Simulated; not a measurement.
Results of a calculation; reference values are marked as such.
Lr LVII, 47 electrons, occupied as [Kr] 4d10 4f1. Level of theory: Dirac Kohn-Sham, LDA (Slater exchange, Perdew-Wang correlation), spin-unpolarised, spherical densities, point nucleus; open shells are shared between the two j in proportion to 2j + 1; speed of light set to 411.108 atomic units (3 times the physical value, a model run) (a radial shooting solver on a logarithmic mesh with Libxc functionals).

Normalised radial functions P(r) = r R(r) (large component), r in bohr:

```
   r/bohr * 5s1/2 (the largest magnitude, 1.76, reaches the edge; | marks zero)
 0.001198                             | *
 0.001745                             |  *
 0.002562                             |   *
 0.003761                             |    *
 0.005521                             |     *
 0.008106                             |     *
  0.01181                             |   *
  0.01733                             *
  0.02545                        *    |
  0.03736                   *         |
  0.05485                       *     |
  0.07989                             |      *
   0.1173                             |            *
   0.1722                        *    |
   0.2528           *                 |
   0.3712                             |          *
   0.5449                             |                          *
   0.7936                             |        *
    1.165                             *
```

5s1/2 (empty): eigenvalue -2356.5 eV, 4 radial nodes at r = 0.0179, 0.0663, 0.160, 0.331 bohr, <r> = 0.492 bohr, 90 % of the charge inside 0.680 bohr.

Timing: the calculation behind this needed 0.17 s (wall time) on one thread (processor not recorded).
